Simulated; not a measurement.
B₂C₄. Total charge 0; singlet. Geometry r2SCAN-D4/def2-SVP.

| atom | x (Å) | y (Å) | z (Å) |
| --- | --- | --- | --- |
| B1 | -0.5011 | 0.3800 | -0.3583 |
| B2 | 2.4094 | -1.8475 | 1.7604 |
| C3 | 1.5031 | -0.9990 | 0.8234 |
| C4 | -2.4723 | 1.7472 | -1.5411 |
| C5 | -1.5179 | 1.0872 | -0.9718 |
| C6 | 0.5787 | -0.3678 | 0.2874 |

At HF/def2-TZVP, PBE-D4/def2-TZVP the restricted singlet is unstable: a solution with broken spin symmetry lies lower. The restricted singlet is unstable towards broken spin symmetry at other levels; at PBE0-D4/def2-TZVP, BHLYP-D4/def2-TZVP, CAM-B3LYP-D4/def2-TZVP this wasn't settled. The geometry of the singlet was relaxed on an unsound state (restricted singlet, unstable towards broken spin symmetry at other levels and untested here). The structure comes from a short search, and lower isomers may exist.

Q: Estimate the orbital energies around the gap (eV) with HF/def2-TZVP, PBE-D4/def2-TZVP, PBE0-D4/def2-TZVP, BHLYP-D4/def2-TZVP, CAM-B3LYP-D4/def2-TZVP.

A: 
| orbital | HF/def2-TZVP | PBE-D4/def2-TZVP | PBE0-D4/def2-TZVP | BHLYP-D4/def2-TZVP | CAM-B3LYP-D4/def2-TZVP |
| --- | --- | --- | --- | --- | --- |
| HOMO−9 | -27.99 | -19.25 | -21.67 | -23.90 | -23.16 |
| HOMO−8 | -23.52 | -16.20 | -18.32 | -20.22 | -19.90 |
| HOMO−7 | -21.32 | -14.61 | -16.54 | -18.32 | -18.06 |
| HOMO−6 | -20.02 | -13.58 | -15.42 | -17.18 | -16.98 |
| HOMO−5 | -13.63 | -9.84 | -11.06 | -12.05 | -12.44 |
| HOMO−4 | -13.63 | -9.84 | -11.06 | -12.05 | -12.44 |
| HOMO−3 | -12.73 | -8.21 | -9.13 | -10.25 | -10.29 |
| HOMO−2 | -11.07 | -8.21 | -9.12 | -9.87 | -10.28 |
| HOMO−1 | -11.05 | -7.15 | -8.72 | -9.87 | -10.22 |
| HOMO | -10.67 | -6.27 | -7.56 | -8.77 | -9.03 |
| LUMO | -1.20 | -5.49 | -4.69 | -3.68 | -3.62 |
| LUMO+1 | -1.20 | -5.47 | -4.68 | -3.67 | -3.62 |
| LUMO+2 | 1.40 | -3.27 | -2.25 | -1.12 | -1.08 |
| LUMO+3 | 1.42 | -3.26 | -2.25 | -1.12 | -1.08 |
| LUMO+4 | 2.00 | -0.71 | 0.19 | 0.66 | 0.82 |
| LUMO+5 | 3.39 | -0.49 | 0.66 | 1.74 | 1.78 |

Time and hardware: 5 timed runs behind this (inputs of 6 atoms) took 1.1 to 1.6 s of wall time each (median 1.2 s), on 4 threads of Arm Neoverse V2. Of these: PBE-D4/def2-TZVP single point, 1.1 s; PBE0-D4/def2-TZVP single point, 1.2 s; BHLYP-D4/def2-TZVP single point, 1.5 s; CAM-B3LYP-D4/def2-TZVP single point, 1.6 s. Launch command: `dft run in.yaml --threads 4 --pin off --events-out ev --progress --plain --max-ram 3916MiB`. Each time covers all that its run computed. The hosts were shared, and the program was a development build.
